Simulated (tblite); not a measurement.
Compound: C4H4N2Si (charge +1 and doublet state).
SMILES: `N#C[C+]1[CH]C=N[SiH2]1`

Structure optimised with GFN2-xTB, isolated species. This method treats the open shell by occupation alone, without spin polarisation.

Masses are those of the commonest isotopes; rigid-rotor values at the optimised geometry. 

Give the principal moments of inertia and the rotational constants in cm⁻¹.

Ia = 110.83, Ib = 285.23, Ic = 389.30 u·Å²; 505379 MHz·u·Å²/I gives 4560, 1772 and 1298 MHz, that is A = 0.15211, B = 0.05910, C = 0.04330 cm⁻¹.

Classify the top.

An asymmetric top; Ray's κ = -0.710.

Is it planar, by Δ = Ic − Ia − Ib?

Not planar: Δ = Ic − Ia − Ib = -6.76 u·Å². For a rigid frame Δ = −2 Σ m c², so Σ m c² = 3.38 u·Å² lies off the ab plane, practically all of it from hydrogen. The atom farthest from that plane is 1.30 Å away.

Give the coordinates in the principal-axis frame, origin at the centre of mass.

The sense of each axis is arbitrary; atoms in the order of the calculation.
| atom | mass (u) | a (Å) | b (Å) | c (Å) |
| --- | --- | --- | --- | --- |
| N1 | 14.003 | 3.050 | -0.081 | -0.001 |
| C2 | 12.000 | 1.908 | 0.050 | -0.002 |
| C3 | 12.000 | 0.544 | 0.270 | 0.000 |
| C4 | 12.000 | -0.127 | 1.443 | 0.003 |
| C5 | 12.000 | -1.554 | 1.233 | 0.000 |
| N6 | 14.003 | -1.933 | 0.023 | -0.003 |
| Si7 | 27.977 | -0.770 | -1.277 | 0.001 |
| H8 | 1.008 | 0.350 | 2.414 | 0.004 |
| H9 | 1.008 | -2.277 | 2.043 | -0.003 |
| H10 | 1.008 | -0.695 | -1.924 | 1.298 |
| H11 | 1.008 | -0.697 | -1.932 | -1.292 |

List the rotational levels J(Ka,Kc) to J = 3 (MHz).

Above 0(0,0):
J = 1: 1(0,1) 3070, 1(1,1) 5858, 1(1,0) 6332
J = 2: 2(0,2) 9155, 2(1,2) 11525, 2(1,1) 12946, 2(2,1) 21310, 2(2,0) 21366
J = 3: 3(0,3) 18148, 3(1,3) 19991, 3(1,2) 22829, 3(2,2) 30520, 3(2,1) 30792, 3(3,1) 45678, 3(3,0) 45682
Those of J = 1 are B + C, A + C and A + B.

Estimate the classical rotational partition function at 25 K, 298.15 K and 500 K.

Point group Cs, symmetry number σ = 1; q = (√π/σ)·√((kT/h)³/(ABC)), k/h = 20836.6 MHz/K: 6510 at 25 K, 268000 at 298.15 K, 582000 at 500 K.

For this open shell read J as N, the rotation without spin; fine and hyperfine splittings come on top. Its GFN2-xTB frequencies are all real (lowest 124 cm⁻¹). Constants of a rigid frame at the computed geometry: no zero-point averaging, no centrifugal distortion.

On an Arm Neoverse V1 with one thread, no GPU, on a shared host, this took 0.31 s wall. That covers the optimisation of the geometry.
